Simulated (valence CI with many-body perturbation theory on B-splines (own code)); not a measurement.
Valence orbitals of Es⁷⁵⁺

Method: relativistic CI+MBPT: six valence electrons over a frozen Dirac-Fock core [Ar], a basis of 7 s, 7 p, 8 d, 6 f, 4 g, 1 h functions for each j, with the one-electron correlation potential Σ1 (screened to all orders), the two-electron term Σ2, the three-electron term Σ3, Breit, model QED; selected single and double excitations, second order for the rest, scaled by the run's own slope (own B-spline code, finite nucleus).

The last digits are not significant, and no measured levels were compared; by estimate large intervals hold to a few tenths of a per cent, small ones and those within an open d or f shell to about a per cent. Among the levels kept, up to 590 cm⁻¹ of a level comes from second order outside the variational space, and about a tenth of that is noise between levels of different J, which matters for small intervals. The list stops below the first excitations out of the core. Only levels of the ground parity were solved; by the run's estimate the other parity begins above the list, which can be wrong where configurations are misplaced.

These are the spectroscopic orbitals of the CI (the correlating ones are not listed), shaped by the core and the other valence electrons. h is the expectation value of the core's Dirac-Fock operator, without the valence repulsion; Σ1 is computed up to l = 3 at one energy for each symmetry, that of its lowest orbital but kept below the first core excitation, so for empty shells it is not the orbital's own correlation shift; Breit and QED include the response of the core, and the two lowest orbitals of each symmetry also the frequency dependence of Breit exchange, which makes a step in that column.

| Orbital | h (hartree) | Σ1 (cm⁻¹) | Breit (cm⁻¹) | QED (cm⁻¹) | ⟨r⟩ (bohr) |
| --- | --- | --- | --- | --- | --- |
| 4s1/2 | -253.33 | -9570 | 51153 | 40447 | 0.2481 |
| 5s1/2 | -155.29 | -3624 | 24401 | 19918 | 0.4055 |
| 6s1/2 | -104.81 | -1809 | 13216 | 11101 | 0.6032 |
| 4p1/2 | -248.16 | -11731 | 80980 | 6807 | 0.2417 |
| 5p1/2 | -152.72 | -4294 | 39508 | 3404 | 0.4009 |
| 6p1/2 | -103.36 | -2133 | 21348 | 1913 | 0.6006 |
| 4p3/2 | -226.99 | -9683 | 37888 | 8004 | 0.2665 |
| 5p3/2 | -142.36 | -3842 | 19202 | 4114 | 0.4316 |
| 6p3/2 | -97.537 | -1963 | 12567 | 2352 | 0.6376 |
| 3d3/2 | -404.85 | -23517 | 94688 | -4765 | 0.1160 |
| 4d3/2 | -220.56 | -12016 | 36191 | -1127 | 0.2478 |
| 5d3/2 | -139.21 | -4743 | 17835 | -460 | 0.4177 |
| 3d5/2 | -393.7 | -18033 | 51166 | 574 | 0.1211 |
| 4d5/2 | -216.15 | -10691 | 19796 | 784 | 0.2540 |
| 5d5/2 | -136.99 | -4117 | 9775 | 476 | 0.4254 |
| 4f5/2 | -210.56 | -28802 | 7095 | -1386 | 0.2232 |
| 5f5/2 | -134.38 | -11208 | 3164 | -658 | 0.3973 |
| 4f7/2 | -208.84 | -19678 | 1755 | -415 | 0.2262 |
| 5f7/2 | -133.47 | -7714 | 979 | -164 | 0.4008 |
| 5g7/2 | -131.92 |  | 651 | -224 | 0.3559 |
| 5g9/2 | -131.45 |  | 37.9 | 25.7 | 0.3578 |

Among the shells of the start configuration 3d6, Σ1 is largest in size for 3d3/2, where it is 0.026 % of h.

Lowest root of each symmetry, sizes in configuration state functions:

| J | Parity | Roots | Reference | Variational | Second order | Change by selected CI (cm⁻¹) | Change by second order (cm⁻¹) |
| --- | --- | --- | --- | --- | --- | --- | --- |
| 0 | even | 3 | 26 | 15061 | 45092 | -43827 | -6 |
| 1 | even | 2 | 60 | 30247 | 117430 | -35964 | -17 |
| 2 | even | 4 | 86 | 30815 | 155140 | -37748 | -261 |
| 3 | even | 4 | 88 | 28818 | 48038 | -33695 | -487 |
| 4 | even | 4 | 77 | 30554 | 186545 | -35613 | -430 |
| 5 | even | 2 | 52 | 28763 | 39487 | -34355 | -493 |
| 6 | even | 2 | 31 | 29102 | 25734 | -33912 | -209 |

Timing: the run behind this took 3.1 min (wall time) on one thread of Intel Xeon at 2.3 GHz. The host was shared, so the time is rough.
